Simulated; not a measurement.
Level of theory: PBE0-D3(BJ)/def2-TZVP. In this run the bonds changed from the drawn structure O=S(=O)(O)[OH2+]. No frequencies were computed at this level.

Input:
```yaml
crystal:
  periodic: [false, false, false]
  atoms:
    - { symbol: O, position_ang: [-0.828124, -1.541291, -0.357626] }
    - { symbol: S, position_ang: [-0.546368, -0.178455, -0.471014] }
    - { symbol: O, position_ang: [-0.202547, 0.565455, -1.607786] }
    - { symbol: O, position_ang: [-1.325829, 0.60208, 0.580355] }
    - { symbol: O, position_ang: [1.124305, -0.079765, 0.450432] }
    - { symbol: H, position_ang: [-1.326065, 1.568032, 0.431304] }
    - { symbol: H, position_ang: [1.296677, -0.843435, 1.031903] }
    - { symbol: H, position_ang: [1.872352, 0.046765, -0.161977] }
basis:
  gaussian: { orbitals: def2-tzvp }
hamiltonian:
  xc: pbe0
  dispersion: d3bj
relax:
  max_steps: 150
magnetization:
  spin_polarized: true
  initial_magnetization: 1
```

Output:

```
[...]
relax step  10: F+E_penalty+E_count = -19062.71546925 eV  Δ(F+E_penalty+E_count) = -1.802e-2 eV  max|allowed force component| = 4.092e-1 eV/Å  Δτ_max = 0.1673 Å  (42 SCF iters, accepted)
these checks for a lower state are left out or cut short: starts, cluster_reference, orbital_swaps, neighbouring_geometries, increment
1007 factors; their error is unknown
mean field evaluation 96: about -19062.4823 eV, gradient 3.7e0 eV
mean field -19062.61741177 eV, -700.5382687763 hartree, gradient 1.6e-5 eV, S^2 0.755186; 0 other end points of the search recorded, 0 dependent functions left out
reference -19062.61743588 eV, -700.5382696623 hartree; 26, 25 occupied and 153, 154 virtual orbitals, 1007 factors
relax step  11: F+E_penalty+E_count = -19062.72758462 eV  Δ(F+E_penalty+E_count) = -1.212e-2 eV  max|allowed force component| = 3.286e-1 eV/Å  Δτ_max = 0.1017 Å  (37 SCF iters, accepted)
these checks for a lower state are left out or cut short: starts, cluster_reference, orbital_swaps, neighbouring_geometries, increment
1007 factors; their error is unknown
mean field -19062.63976502 eV, -700.5390902432 hartree, gradient 1.4e-5 eV, S^2 0.755334; 0 other end points of the search recorded, 0 dependent functions left out
reference -19062.63978874 eV, -700.5390911147 hartree; 26, 25 occupied and 153, 154 virtual orbitals, 1007 factors
relax step  12: F+E_penalty+E_count = -19062.75180629 eV  Δ(F+E_penalty+E_count) = -2.422e-2 eV  max|allowed force component| = 3.597e-1 eV/Å  Δτ_max = 0.1950 Å  (43 SCF iters, accepted)
these checks for a lower state are left out or cut short: starts, cluster_reference, orbital_swaps, neighbouring_geometries, increment
1007 factors; their error is unknown
mean field -19062.66460367 eV, -700.5400030468 hartree, gradient 1.4e-5 eV, S^2 0.755499; 0 other end points of the search recorded, 0 dependent functions left out
reference -19062.66462705 eV, -700.5400039059 hartree; 26, 25 occupied and 153, 154 virtual orbitals, 1007 factors
relax step  13: F+E_penalty+E_count = -19062.77806156 eV  Δ(F+E_penalty+E_count) = -2.626e-2 eV  max|allowed force component| = 5.593e-1 eV/Å  Δτ_max = 0.1946 Å  (44 SCF iters, accepted)
these checks for a lower state are left out or cut short: starts, cluster_reference, orbital_swaps, neighbouring_geometries, increment
1007 factors; their error is unknown
mean field -19062.69586167 eV, -700.5411517570 hartree, gradient 1.4e-5 eV, S^2 0.755587; 0 other end points of the search recorded, 0 dependent functions left out
reference -19062.69588467 eV, -700.5411526021 hartree; 26, 25 occupied and 153, 154 virtual orbitals, 1007 factors
relax step  14: F+E_penalty+E_count = -19062.81063333 eV  Δ(F+E_penalty+E_count) = -3.257e-2 eV  max|allowed force component| = 7.482e-1 eV/Å  Δτ_max = 0.1949 Å  (43 SCF iters, accepted)
these checks for a lower state are left out or cut short: starts, cluster_reference, orbital_swaps, neighbouring_geometries, increment
1007 factors; their error is unknown
mean field evaluation 128: about -19062.7013 eV, gradient 4.3e-1 eV
mean field -19062.74786499 eV, -700.5430628437 hartree, gradient 1.4e-5 eV, S^2 0.755635; 0 other end points of the search recorded, 0 dependent functions left out
reference -19062.74788792 eV, -700.5430636864 hartree; 26, 25 occupied and 153, 154 virtual orbitals, 1007 factors
relax step  15: F+E_penalty+E_count = -19062.86289375 eV  Δ(F+E_penalty+E_count) = -5.226e-2 eV  max|allowed force component| = 6.473e-1 eV/Å  Δτ_max = 0.1952 Å  (43 SCF iters, accepted)
these checks for a lower state are left out or cut short: starts, cluster_reference, orbital_swaps, neighbouring_geometries, increment
1007 factors; their error is unknown
mean field -19062.81261623 eV, -700.5454424079 hartree, gradient 1.5e-5 eV, S^2 0.755601; 0 other end points of the search recorded, 0 dependent functions left out
reference -19062.81263909 eV, -700.5454432480 hartree; 26, 25 occupied and 153, 154 virtual orbitals, 1007 factors
relax step  16: F+E_penalty+E_count = -19062.92795191 eV  Δ(F+E_penalty+E_count) = -6.506e-2 eV  max|allowed force component| = 5.595e-1 eV/Å  Δτ_max = 0.1931 Å  (43 SCF iters, accepted)
these checks for a lower state are left out or cut short: starts, cluster_reference, orbital_swaps, neighbouring_geometries, increment
1007 factors; their error is unknown
mean field -19062.87948706 eV, -700.5478998658 hartree, gradient 1.6e-5 eV, S^2 0.755597; 0 other end points of the search recorded, 0 dependent functions left out
reference -19062.87950987 eV, -700.5479007039 hartree; 26, 25 occupied and 153, 154 virtual orbitals, 1007 factors
relax step  17: F+E_penalty+E_count = -19062.99522236 eV  Δ(F+E_penalty+E_count) = -6.727e-2 eV  max|allowed force component| = 5.929e-1 eV/Å  Δτ_max = 0.1949 Å  (43 SCF iters, accepted)
these checks for a lower state are left out or cut short: starts, cluster_reference, orbital_swaps, neighbouring_geometries, increment
1007 factors; their error is unknown
mean field -19062.92673339 eV, -700.5496361361 hartree, gradient 2.5e-5 eV, S^2 0.755695; 0 other end points of the search recorded, 0 dependent functions left out
reference -19062.92675590 eV, -700.5496369634 hartree; 26, 25 occupied and 153, 154 virtual orbitals, 1007 factors
relax step  18: F+E_penalty+E_count = -19063.04296070 eV  Δ(F+E_penalty+E_count) = -4.774e-2 eV  max|allowed force component| = 9.215e-1 eV/Å  Δτ_max = 0.1921 Å  (43 SCF iters, accepted)
these checks for a lower state are left out or cut short: starts, cluster_reference, orbital_swaps, neighbouring_geometries, increment
1007 factors; their error is unknown
mean field evaluation 160: about -19062.9116 eV, gradient 5.0e-1 eV
mean field -19062.95889897 eV, -700.5508181997 hartree, gradient 1.9e-5 eV, S^2 0.755189; 0 other end points of the search recorded, 0 dependent functions left out
reference -19062.95892132 eV, -700.5508190209 hartree; 26, 25 occupied and 153, 154 virtual orbitals, 1007 factors
relax step  19: F+E_penalty+E_count = -19063.07528644 eV  Δ(F+E_penalty+E_count) = -3.233e-2 eV  max|allowed force component| = 5.007e-1 eV/Å  Δτ_max = 0.1586 Å  (42 SCF iters, accepted)
these checks for a lower state are left out or cut short: starts, cluster_reference, orbital_swaps, neighbouring_geometries, increment
1007 factors; their error is unknown
mean field -19062.98194509 eV, -700.5516651286 hartree, gradient 1.8e-5 eV, S^2 0.755291; 0 other end points of the search recorded, 0 dependent functions left out
reference -19062.98196747 eV, -700.5516659513 hartree; 26, 25 occupied and 153, 154 virtual orbitals, 1007 factors
relax step  20: F+E_penalty+E_count = -19063.09878356 eV  Δ(F+E_penalty+E_count) = -2.350e-2 eV  max|allowed force component| = 4.125e-1 eV/Å  Δτ_max = 0.1515 Å  (43 SCF iters, accepted)
these checks for a lower state are left out or cut short: starts, cluster_reference, orbital_swaps, neighbouring_geometries, increment
1007 factors; their error is unknown
mean field -19062.98127491 eV, -700.5516405001 hartree, gradient 1.0e-5 eV, S^2 0.755515; 0 other end points of the search recorded, 0 dependent functions left out
reference -19062.98129757 eV, -700.5516413330 hartree; 26, 25 occupied and 153, 154 virtual orbitals, 1007 factors
relax step  21: F+E_penalty+E_count = -19063.09820154 eV  Δ(F+E_penalty+E_count) = +5.820e-4 eV  max|allowed force component| = 6.491e-1 eV/Å  Δτ_max = 0.1862 Å  (44 SCF iters, rejected (line search))
these checks for a lower state are left out or cut short: starts, cluster_reference, orbital_swaps, neighbouring_geometries, increment
1007 factors; their error is unknown
mean field -19063.00159576 eV, -700.5523872774 hartree, gradient 9.3e-6 eV, S^2 0.755229; 0 other end points of the search recorded, 0 dependent functions left out
reference -19063.00161811 eV, -700.5523880990 hartree; 26, 25 occupied and 153, 154 virtual orbitals, 1007 factors
relax step  22: F+E_penalty+E_count = -19063.11919578 eV  Δ(F+E_penalty+E_count) = -2.041e-2 eV  max|allowed force component| = 1.983e-1 eV/Å  Δτ_max = 0.0885 Å  (38 SCF iters, accepted)
these checks for a lower state are left out or cut short: starts, cluster_reference, orbital_swaps, neighbouring_geometries, increment
1007 factors; their error is unknown
mean field evaluation 192: about -19063.0073 eV, gradient 3.3e-1 eV
mean field -19063.00805488 eV, -700.5526246460 hartree, gradient 6.6e-5 eV, S^2 0.755310; 0 other end points of the search recorded, 0 dependent functions left out
reference -19063.00807730 eV, -700.5526254699 hartree; 26, 25 occupied and 153, 154 virtual orbitals, 1007 factors
relax step  23: F+E_penalty+E_count = -19063.12647022 eV  Δ(F+E_penalty+E_count) = -7.274e-3 eV  max|allowed force component| = 2.544e-1 eV/Å  Δτ_max = 0.0968 Å  (38 SCF iters, accepted)
these checks for a lower state are left out or cut short: starts, cluster_reference, orbital_swaps, neighbouring_geometries, increment
1007 factors; their error is unknown
mean field -19063.01223275 eV, -700.5527781799 hartree, gradient 1.5e-5 eV, S^2 0.755204; 0 other end points of the search recorded, 0 dependent functions left out
reference -19063.01225511 eV, -700.5527790014 hartree; 26, 25 occupied and 153, 154 virtual orbitals, 1007 factors
relax step  24: F+E_penalty+E_count = -19063.13095790 eV  Δ(F+E_penalty+E_count) = -4.488e-3 eV  max|allowed force component| = 9.363e-2 eV/Å  Δτ_max = 0.0537 Å  (40 SCF iters, accepted)
these checks for a lower state are left out or cut short: starts, cluster_reference, orbital_swaps, neighbouring_geometries, increment
1007 factors; their error is unknown
mean field -19063.01324825 eV, -700.5528154986 hartree, gradient 2.4e-5 eV, S^2 0.755137; 0 other end points of the search recorded, 0 dependent functions left out
reference -19063.01327055 eV, -700.5528163181 hartree; 26, 25 occupied and 153, 154 virtual orbitals, 1007 factors
relax step  25: F+E_penalty+E_count = -19063.13201926 eV  Δ(F+E_penalty+E_count) = -1.061e-3 eV  max|allowed force component| = 8.459e-2 eV/Å  Δτ_max = 0.0638 Å  (38 SCF iters, accepted)
these checks for a lower state are left out or cut short: starts, cluster_reference, orbital_swaps, neighbouring_geometries, increment
1007 factors; their error is unknown
mean field -19063.01402480 eV, -700.5528440363 hartree, gradient 2.2e-5 eV, S^2 0.755113; 0 other end points of the search recorded, 0 dependent functions left out
reference -19063.01404706 eV, -700.5528448544 hartree; 26, 25 occupied and 153, 154 virtual orbitals, 1007 factors
relax step  26: F+E_penalty+E_count = -19063.13288945 eV  Δ(F+E_penalty+E_count) = -8.702e-4 eV  max|allowed force component| = 8.732e-2 eV/Å  Δτ_max = 0.0305 Å  (38 SCF iters, accepted)
these checks for a lower state are left out or cut short: starts, cluster_reference, orbital_swaps, neighbouring_geometries, increment
1007 factors; their error is unknown
mean field evaluation 224: about -19063.0142 eV, gradient 1.7e-5 eV
mean field -19063.01420576 eV, -700.5528506866 hartree, gradient 1.7e-5 eV, S^2 0.755122; 0 other end points of the search recorded, 0 dependent functions left out
reference -19063.01422800 eV, -700.5528515039 hartree; 26, 25 occupied and 153, 154 virtual orbitals, 1007 factors
relax step  27: F+E_penalty+E_count = -19063.13306075 eV  Δ(F+E_penalty+E_count) = -1.713e-4 eV  max|allowed force component| = 1.826e-2 eV/Å  Δτ_max = 0.0069 Å  (38 SCF iters, accepted)
these checks for a lower state are left out or cut short: starts, cluster_reference, orbital_swaps, neighbouring_geometries, increment
1007 factors; their error is unknown
mean field -19063.01430287 eV, -700.5528542553 hartree, gradient 1.7e-5 eV, S^2 0.755123; 0 other end points of the search recorded, 0 dependent functions left out
reference -19063.01432509 eV, -700.5528550720 hartree; 26, 25 occupied and 153, 154 virtual orbitals, 1007 factors
relax step  28: F+E_penalty+E_count = -19063.13312341 eV  Δ(F+E_penalty+E_count) = -6.266e-5 eV  max|allowed force component| = 1.356e-2 eV/Å  Δτ_max = 0.0072 Å  (38 SCF iters, accepted)
these checks for a lower state are left out or cut short: starts, cluster_reference, orbital_swaps, neighbouring_geometries, increment
1007 factors; their error is unknown
mean field -19063.01437080 eV, -700.5528567517 hartree, gradient 1.7e-5 eV, S^2 0.755122; 0 other end points of the search recorded, 0 dependent functions left out
reference -19063.01439301 eV, -700.5528575680 hartree; 26, 25 occupied and 153, 154 virtual orbitals, 1007 factors
relax step  29: F+E_penalty+E_count = -19063.13315067 eV  Δ(F+E_penalty+E_count) = -2.726e-5 eV  max|allowed force component| = 8.532e-3 eV/Å  Δτ_max = 0.0048 Å  (38 SCF iters, accepted)
1007 factors; their error is unknown
mean field evaluation 256: about -19063.0144 eV, gradient 9.7e-4 eV
mean field -19063.01437080 eV, -700.5528567517 hartree, gradient 6.9e-5 eV, S^2 0.755122; 1 other end points of the search recorded, 0 dependent functions left out
reference -19063.01439301 eV, -700.5528575680 hartree; 26, 25 occupied and 153, 154 virtual orbitals, 1007 factors
Total energy: -19063.13317288 eV, -700.5572226476 hartree
Atom 0 at    -2.496031    -0.341843    -1.337888 Å, force     0.003465    -0.000577    -0.002205 eV/Å
Atom 1 at    -1.200874    -0.609233    -0.778720 Å, force     0.000358     0.004015     0.003152 eV/Å
Atom 2 at     0.015239    -0.290262    -1.506043 Å, force    -0.005308    -0.001762    -0.000778 eV/Å
Atom 3 at    -1.133679     0.074383     0.641031 Å, force     0.004652    -0.003102    -0.001629 eV/Å
Atom 4 at     1.417039     0.582025     0.819670 Å, force    -0.002662     0.006297     0.007999 eV/Å
Atom 5 at    -0.167955     0.254639     0.860894 Å, force    -0.004954     0.000767     0.001309 eV/Å
Atom 6 at     2.066036     0.075297     1.313556 Å, force     0.002546    -0.002920     0.000685 eV/Å
Atom 7 at     1.564626     0.394381    -0.116910 Å, force     0.001905    -0.002719    -0.008531 eV/Å
Dipole moment:     0.805108    -0.231905     0.461624 e Å
```

Cost: around 3 core-minutes (rough).
